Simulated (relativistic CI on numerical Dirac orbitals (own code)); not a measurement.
## Calculated levels, Cn⁷⁹⁺

Calculated at this level of theory: Dirac-Coulomb-Breit CI, KLI orbitals optimised for each configuration, QED by a radiative potential, unscaled Slater integrals (own radial code, finite nucleus).

Configuration list (outside the closed core [Ar] 3d10): 4s²4p³, 4s²4p²4d, 4s4p⁴, 4s²4p4d², 4s²4p²4f, 4p⁵, 4s4p³4d, 4s²4p4f², 4s4p³4f, 4s²4p4d4f, 4p³4d², 4s4p²4d², 4p³4f², 4p⁴4d, 4s4p²4d4f, 4p⁴4f. Levels of other configurations are missing.

The lowest level is 4s²4p³ ²P°3/2, with 49 % of that term; Hund's rules for 4s²4p³ give ⁴S° with J = 3/2, of which the calculation keeps J, while another term leads.

| No. | Configuration | Term | J | E (Ry) | % | Next component (%) | Landé g |
| --- | --- | --- | --- | --- | --- | --- | --- |
| 1 | 4s²4p³ | ²P° | 3/2 | 0.000 | 49 | 28 ²D° | 1.324 |
| 2 | 4p²(1S)4d | ²D | 3/2 | 21.977 | 43 | 32 ⁴F | 0.781 |
| 3 | 4p²(1S)4d | ²D | 5/2 | 35.539 | 37 | 18 ⁴D | 1.188 |
| 4 | 4p²(1S)4f | ²F° | 5/2 | 58.906 | 42 | 29 ⁴G° | 0.843 |
| 5 | 4p²(1S)4f | ²F° | 7/2 | 63.255 | 38 | 17 ⁴F° | 1.131 |
| 6 | 4s²4p³ | ⁴S° | 3/2 | 68.966 | 55 | 44 ²D° | 1.453 |
| 7 | 4s²4p³ | ²D° | 5/2 | 69.623 | 100 |  | 1.183 |
| 8 | 4s²4p³ | ²P° | 1/2 | 70.551 | 100 |  | 0.643 |
| 9 | 4s4p⁴(3P) | ⁴P | 5/2 | 84.691 | 66 | 31 ²D | 1.451 |
| 10 | 4s4p⁴(1S) | ²S | 1/2 | 86.761 | 62 | 22 ⁴P | 1.993 |
| 11 | 4s4p⁴(3P) | ²P | 3/2 | 86.875 | 47 | 31 ²D | 1.175 |
| 12 | 4p²(3P)4d | ⁴F | 5/2 | 90.720 | 46 | 44 ²F | 0.956 |
| 13 | 4p²(3P)4d | ⁴D | 1/2 | 90.872 | 80 | 15 ²P | 0.190 |
| 14 | 4p²(3P)4d | ⁴F | 3/2 | 90.877 | 40 | 26 ⁴D | 0.883 |
| 15 | 4p²(1D)4d | ²G | 7/2 | 91.451 | 57 | 25 ²F | 1.003 |
| 16 | 4p²(3P)4d | ²D | 5/2 | 93.536 | 39 | 27 ²F | 1.133 |
| 17 | 4p²(1D)4d | ²D | 3/2 | 93.919 | 36 | 26 ²P | 1.181 |
| 18 | 4p²(1D)4d | ²P | 1/2 | 93.992 | 39 | 32 ⁴P | 1.667 |
| 19 | 4p²(3P)4d | ⁴D | 7/2 | 103.179 | 49 | 35 ⁴F | 1.301 |
| 20 | 4p²(1D)4d | ²G | 9/2 | 103.950 | 65 | 34 ⁴F | 1.172 |
| 21 | 4p²(3P)4d | ²P | 3/2 | 104.192 | 48 | 23 ⁴P | 1.315 |
| 22 | 4p²(3P)4d | ²F | 5/2 | 104.452 | 39 | 32 ²D | 1.098 |
| 23 | 4p²(3P)4d | ⁴P | 5/2 | 105.655 | 42 | 36 ²D | 1.295 |
| 24 | 4p²(1D)4d | ²F | 7/2 | 105.908 | 68 | 18 ⁴F | 1.133 |
| 25 | 4p²(3P)4d | ²D | 3/2 | 106.239 | 60 | 23 ²P | 0.935 |
| 26 | 4s4p³(2P°)<3P°>4d | ⁴D° | 5/2 | 106.380 | 29 | 20 ⁴F° | 1.231 |
| 27 | 4p²(3P)4d | ²P | 1/2 | 106.388 | 55 | 38 ²S | 1.216 |
| 28 | 4s4p³(2P°)<3P°>4d | ⁴D° | 3/2 | 106.449 | 30 | 19 ⁶D° | 1.230 |
| 29 | 4s4p³(2P°)<3P°>4d | ⁴P° | 1/2 | 106.502 | 48 | 24 ⁶D° | 2.260 |
| 30 | 4s4p³(2P°)<3P°>4d | ²F° | 7/2 | 107.139 | 27 | 22 ⁴F° | 1.205 |

Energies count from the lowest computed level; ° marks odd parity. Percentages are summed over parent terms; the parents shown are those of the largest component, closed shells are left out there, and <> holds an intermediate term.

The mean weight of the leading LS term, summed over parents, in these 30 levels is 51 %, and that of the leading jj configuration (from the same eigenvectors) 98 %, so jj coupling describes them better and the LS labels are nominal.

At this charge energies of transitions that change n are usually good to better than 1 %, and those within a shell (Δn = 0) to a few per cent.

LS names give the leading component of a level, which can be under half, so a name can repeat, a term be missing and a line seem to break the LS rules.

Timing: the calculation behind this needed 0.81 s on one thread (processor not recorded).
